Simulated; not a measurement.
The same ligand exchange along the group Mg, Zn, Cd.

Isolated molecules relaxed with PBE0-D4/def2-TZVP; ΔE leaves out vibrations. CCSD(T)/CBS is the MP2 limit (def2-TZVPP, def2-QZVPP) plus CCSD(T) − MP2 in def2-TZVPP, frozen cores. This one scheme is used for every species. DFT in def2-TZVPP. B3LYP here is the variant with VWN-RPA as its local correlation; programs differ in this. def2 core potentials past Kr. For Cd, Mg outer-core shells are correlated without core-valence functions, which leaves a few kJ/mol of doubt a bond. Scalar relativity is left out up to krypton. One conformer a species, not always the lowest.

| reaction | B3LYP-D4 (kJ/mol) | ωB97M-V (kJ/mol) | CCSD(T)/CBS(def2) (kJ/mol) |
| --- | --- | --- | --- |
| `[F][Mg][Cl]` + CH₃OH → `C[O][Mg][Cl]` + H–F | 60 | 61 | 54 |
| `[F][Zn][Cl]` + CH₃OH → `C[O][Zn][Cl]` + H–F | 38 | 40 | 37 |
| `[F][Cd][Cl]` + CH₃OH → `C[O][Cd][Cl]` + H–F | 37 | 41 | 34 |

Largest T1 diagnostic: 0.016, for `[F][Zn][Cl]`.

Wall-clock times of runs on species here: PBE0-D4/def2-TZVP vibrational analysis (8 runs), 1.2 s to 1.8 min each. They ran on 2 to 4 threads of various AMD EPYC, Arm Neoverse and Intel Xeon processors (where recorded). Some shared hosts; development build.
